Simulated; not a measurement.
Reactions of ClFGeH₅NSi (`F[SiH](Cl)[NH][GeH3]`).

Gas-phase electronic energies from the program, PBE0-D4/def2-TZVP geometries. CCSD(T)/CBS is the MP2 limit (def2-TZVPP, def2-QZVPP) plus CCSD(T) − MP2 in def2-TZVPP, frozen cores. This one scheme is used for every species. Functionals use def2-TZVPP. For Ge outer-core shells are correlated without core-valence functions, which leaves a few kJ/mol of doubt a bond. Scalar relativity is left out up to krypton. Each species was taken in one conformer, which may not be the lowest. Close contacts that the SMILES don't draw, and that count in the energies: S···B 2.11 Å in `BCS[SiH](F)Cl`.

| reaction | B2PLYP (kJ/mol) | ωB97X-V (kJ/mol) | CCSD(T)/CBS(def2) (kJ/mol) |
| --- | --- | --- | --- |
| `F[SiH](Cl)[NH][GeH3]` + `[SiH3]C#[C][GeH3]` → `F[SiH](Cl)C#[C][GeH3]` + `[SiH3][NH][GeH3]` | 29 | 31 | 30 |
| `F[SiH](Cl)[NH][GeH3]` + `O[CH2][GeH3]` → `F[SiH](Cl)[GeH3]` + `OC[NH][GeH3]` | 93 | 88 | 95 |
| `F[SiH](Cl)[NH][GeH3]` + `O[SiH](F)F` → `F[SiH](F)[O][GeH3]` + `N[SiH](F)Cl` | -33 | -32 | -28 |
| `F[SiH](Cl)[NH][GeH3]` + `BCS` → `BCS[SiH](F)Cl` + `[NH2][GeH3]` | 4 | 2 | -4 |
| `F[SiH](Cl)[NH][GeH3]` + `F[SiH2]F` → `F[SiH2]Cl` + `F[SiH](F)[NH][GeH3]` | -2 | -2 | -2 |
| `F[SiH](Cl)[NH][GeH3]` + `[OH][Al]([SH])[Cl]` → `O[SiH](F)[NH][GeH3]` + `[SH][Al]([Cl])[Cl]` | -28 | -29 | -30 |
| `F[SiH](Cl)[NH][GeH3]` + `OB(O)O` → `OB(O)[O][GeH3]` + `N[SiH](F)Cl` | -21 | -20 | -16 |
| `F[SiH](Cl)[NH][GeH3]` + `OC(O)O` → `OC(O)[O][GeH3]` + `N[SiH](F)Cl` | -19 | -19 | -15 |
| `F[SiH](Cl)[NH][GeH3]` + `B[CH2][GeH3]` → `BC[SiH](F)Cl` + `[GeH3][NH][GeH3]` | 63 | 59 | 64 |
| `F[SiH](Cl)[NH][GeH3]` + `O[SiH3]` → `F[SiH](Cl)O[SiH3]` + `[NH2][GeH3]` | -51 | -48 | -48 |

Largest T1 diagnostic: 0.013, for `[SiH3]C#[C][GeH3]`.

Wall-clock times of runs on species here (5 to 11 atoms): PBE0-D4/def2-TZVPP single point (28 runs), 0.6 to 13 s each on 2 to 4 threads; PBE0-D4/def2-TZVP vibrational analysis (23 runs), 4.1 s to 4.2 min each on 2 to 4 threads, plus one NVIDIA H100 GPU for 2 of the runs. They ran on various AMD EPYC, Arm Neoverse and Intel Xeon processors (where recorded). Some hosts and some GPUs were shared, so the times are rough. The program was a development build.
